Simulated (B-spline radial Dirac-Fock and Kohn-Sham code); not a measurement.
## Compton profile of Sg

System: neutral seaborgium in the configuration [Rn] 5f14 6d4 7s1 7p1 (not the ground configuration).

Input of the calculation (task.json; shells as n, l, electrons):

```json
{"items": [{
  "Z": 106,
  "q": 0,
  "cfg": [[1, 0, 2], [2, 0, 2], [2, 1, 6], [3, 0, 2], [3, 1, 6], [3, 2, 10], [4, 0, 2], [4, 1, 6], [4, 2, 10], [4, 3, 14], [5, 0, 2], [5, 1, 6], [5, 2, 10], [5, 3, 14], [6, 0, 2], [6, 1, 6], [6, 2, 4], [7, 0, 1], [7, 1, 1]],
  "A": 269,
  "rrms": 5.9666,
  "do": ["scatter"],
  "s": [0.0, 0.04, 0.06, 0.07, 0.09, 0.11, 0.14, 0.17, 0.21, 0.26, 0.33, 0.41, 0.51, 0.64, 0.79, 0.99, 1.23, 1.54, 1.92, 2.39, 2.99, 3.73],
  "pz": [0, 0.1, 0.14, 0.2, 0.29, 0.42, 0.6, 0.85, 1.2, 1.7, 2.5, 3.6, 5.1, 7.3, 10.0, 15.0, 21.0, 30.0, 43.0, 62.0, 89.0],
  "hv_scatter": [1000, 5000, 10000, 30000, 100000, 200000, 500000, 1000000]
}]}
```

Launch: `python xray_run.py task.json out`

Level of theory: the impulse approximation on Dirac-Fock orbitals of the configuration average with a finite nucleus; a radial atomic solver. pz is in atomic units of momentum; subshell profiles are per electron, for a selection of subshells; open shells are spread over both j values by their weights.

```tsv
pz	J total	J 2s1/2	J 5f5/2	J 6d5/2	J 7p3/2
0	12.84	0.0213	0.112	0.408	1.40
0.1	12.73	0.0213	0.112	0.408	1.38
0.14	12.60	0.0213	0.112	0.408	1.33
0.2	12.31	0.0213	0.112	0.407	1.18
0.29	11.72	0.0212	0.112	0.406	0.845
0.42	10.87	0.0212	0.112	0.399	0.382
0.6	10.02	0.0212	0.112	0.370	0.0876
0.85	9.163	0.0212	0.112	0.293	0.0163
1.2	7.983	0.0212	0.111	0.173	0.0134
1.7	6.585	0.0211	0.109	0.0616	0.00673
2.5	5.366	0.0210	0.0974	0.00946	0.00108
3.6	4.167	0.0207	0.0681	0.00465	0.000685
5.1	2.769	0.0202	0.0307	0.00285	0.000269
7.3	1.821	0.0192	0.00660	0.000542	7.49e-05
10	1.281	0.0176	0.00205	0.000364	5.17e-05
15	0.6754	0.0139	0.00163	0.000111	8.86e-06
21	0.3563	0.00944	0.000606	3.05e-05	6.44e-06
30	0.1633	0.00440	9.63e-05	2.33e-05	1.07e-06
43	0.06726	0.00122	7.78e-06	6.32e-06	< 1e-6
62	0.02513	0.000489	< 1e-6	< 1e-6	< 1e-6
89	0.009570	0.000450	< 1e-6	< 1e-6	< 1e-6
```

J(0) = 12.84. The 6p3/2 subshell gives the largest part, 11 %.

Mean momentum ⟨p⟩ by subshell (a.u.): 1s1/2 152, 2s1/2 53.6, 2p1/2 68.5, 2p3/2 49.0, 3s1/2 25.6, 3p1/2 30.3, 3p3/2 24.5, 3d3/2 29.4, 3d5/2 27.9, 4s1/2 13.8, 4p1/2 15.5, 4p3/2 13.2, 4d3/2 14.9, 4d5/2 14.3, 4f5/2 16.0, 4f7/2 15.7, 5s1/2 7.27, 5p1/2 7.87, 5p3/2 6.73, 5d3/2 7.01, 5d5/2 6.71, 5f5/2 6.05, 5f7/2 5.89, 6s1/2 3.18, 6p1/2 3.27, 6p3/2 2.56, 6d3/2 1.92, 6d5/2 1.77, 7s1/2 0.888, 7p1/2 0.690, 7p3/2 0.521.
